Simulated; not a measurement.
The first iterations of a band of FGeH6N2P (11 atoms, charge 0, multiplicity 1).

Theory: RKS PBE0-D4/def2-SVP.

```
movable images  : 9
climbing image  : yes
spring          : 5.0 eV/Å²
optimiser       : quadratic models (default)
start path      : through a guess of the saddle point
force threshold : 0.05 eV/Å
iteration limit : 60
end points      : relaxed
```

Image 0:

```xyz
11
Properties=species:S:1:pos:R:3
N -1.287 0.982 0.493
P 0.410 0.821 0.678
N 0.802 -0.683 1.409
Ge 0.685 0.068 -1.484
F -0.548 -1.195 -1.602
H -1.785 1.469 1.231
H -1.824 0.208 0.108
H 0.310 -1.524 1.117
H 0.945 -0.664 2.414
H 2.025 -0.636 -1.770
H 0.331 1.098 -2.572
```

Image 10:

```xyz
11
Properties=species:S:1:pos:R:3
N -1.387 1.269 0.230
P 0.088 0.498 -0.006
N 0.515 -0.597 1.169
Ge -0.038 -0.941 -2.028
F 0.654 -2.256 -0.966
H -1.555 1.798 1.081
H -2.202 0.734 -0.057
H 0.710 -1.526 0.787
H 0.970 -0.352 2.040
H 1.370 -0.294 -2.442
H 0.940 1.611 0.211
```

| iteration | highest image above the first end (eV) | largest band force component (eV/Å) |
| --- | --- | --- |
| 1 | 13.741 | 58.623 |
| 2 | 3.453 | 5.834 |
| 3 | 3.260 | 2.992 |
| 4 | 2.842 | 1.946 |
| 5 | 2.557 | 1.465 |
| 6 | 2.288 | 1.023 |
| 7 | 2.176 | 0.745 |
| 8 | 2.031 | 0.839 |
| 9 | 1.995 | 0.680 |

Question: Does the band converge within its limit, and where does its top end?

Answer: It converged. It ended after 27 iterations with the highest image 2.227 eV above the first end. The profile has 2 maxima (images 1, 5) with wells between them (image 3): this band takes more than one step, which may be the mechanism or a detour left from its start path. Neighbouring images differ by up to 1.5 eV, so the band resolves the path poorly. A vibrational analysis at the climbing image gives one clearly imaginary mode, 805i cm⁻¹: a first-order saddle point. The orbitals stay closed-shell, which can raise the energy where a bond breaks towards radicals; this wasn't checked here.

Run time: 17 min on 2 threads of Arm Neoverse V1, on a shared host, peak memory 0.33 GiB.
